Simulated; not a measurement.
Values are calculated unless marked as measured or tabulated.
Bh I, 107 electrons, occupied as [Rn] 5f14 6d3 7s2 7d2 (not the ground configuration).

Level of theory: scalar-relativistic Kohn-Sham, r2SCAN, spin-polarised, spherical densities, finite nucleus; open shells are filled with parallel spins first (spin-orbit coupling, left out, can overturn this in heavy ions); meta-GGA in the generalised Kohn-Sham scheme; Fermi nuclear charge, rms radius 5.97 fm (estimated from 0.836 A^(1/3) + 0.57 fm) (a radial shooting solver on a logarithmic mesh with Libxc functionals).

Energy parts (hartree):
total: -41484.3928
kinetic: 52915.1506
electron-nucleus: -108731.2006
Hartree: 14956.1577
exchange-correlation: -624.5005

Orbitals (lengths in bohr, moments of r in powers of bohr; r(max) is where P^2 peaks; r(90%) holds 90 % of the orbital's charge):
orbital  occ.  eigenvalue (hartree)  r(90%)    r(max)      <r^2>
1s down     1             -6249.210  0.0202  0.005937  0.0001649
1s up       1             -6249.210  0.0202  0.005937  0.0001649
2s up       1             -1246.053  0.0707   0.03746   0.002411
2s down     1             -1246.049  0.0707   0.03746   0.002411
2p up       3             -965.6959  0.0725   0.03389   0.002397
2p down     3             -965.6917  0.0725   0.03389   0.002397
3s up       1             -330.4424   0.172    0.1076    0.01558
3s down     1             -330.4421   0.172    0.1076    0.01558
3p up       3             -254.9023   0.187    0.1146    0.01807
3p down     3             -254.9019   0.187    0.1146    0.01807
3d up       5             -204.3095   0.177   0.09472    0.01534
3d down     5             -204.3070   0.177   0.09472    0.01534
4s up       1             -92.37803   0.355    0.2385    0.06988
4s down     1             -92.37522   0.355    0.2385    0.06989
4p up       3             -67.82983   0.397    0.2629    0.08609
4p down     3             -67.82796   0.397    0.2629    0.08609
4d up       5             -48.46335   0.419    0.2655    0.09296
4d down     5             -48.46060   0.419    0.2655    0.09296
4f up       7             -29.82321   0.415    0.2254    0.08551
4f down     7             -29.82032   0.415    0.2254    0.08550
5s up       1             -23.03941   0.701    0.4802     0.2775
5s down     1             -23.03011   0.701    0.4802     0.2775
5p up       3             -15.05342   0.808    0.5435     0.3650
5p down     3             -15.04622   0.808    0.5436     0.3652
5d up       5              -8.16355   0.938    0.6001     0.4781
5d down     5              -8.15798   0.938    0.6003     0.4779
6s up       1              -4.12091    1.50    0.9787      1.248
6s down     1              -4.08866    1.48    0.9760      1.228
6p up       3              -2.13024    1.90     1.190      1.975
6p down     3              -2.05414    1.88     1.181      1.929
5f up       7              -1.82540    1.28    0.6848     0.8134
5f down     7              -1.81003    1.26    0.6845     0.7994
7s up       1              -0.60408    3.63     2.272      7.189
6d up       3              -0.58324    2.88     1.599      4.256
7s down     1              -0.53689    3.77     2.340      7.741
6d down     0              -0.48167    2.97     1.588      4.446
7p up       0              -0.24119    5.40     3.104      15.22
7p down     0              -0.19253    4.90     3.014      13.03
7d up       2              -0.04530    10.9     6.326      61.93

The highest occupied level is 7d up at -1.233 eV. The configuration is held as typed, so some empty levels lie below it. The spin density at the nucleus is 40.2 e/bohr^3 (1s 0.7, 2s -9.4, 3s 5.0, 4s 10.1, 5s 0.8, 6s -154.6, 7s 187.5).

Time and hardware: the calculation behind this took 0.48 s (wall time) on one thread (processor not recorded).
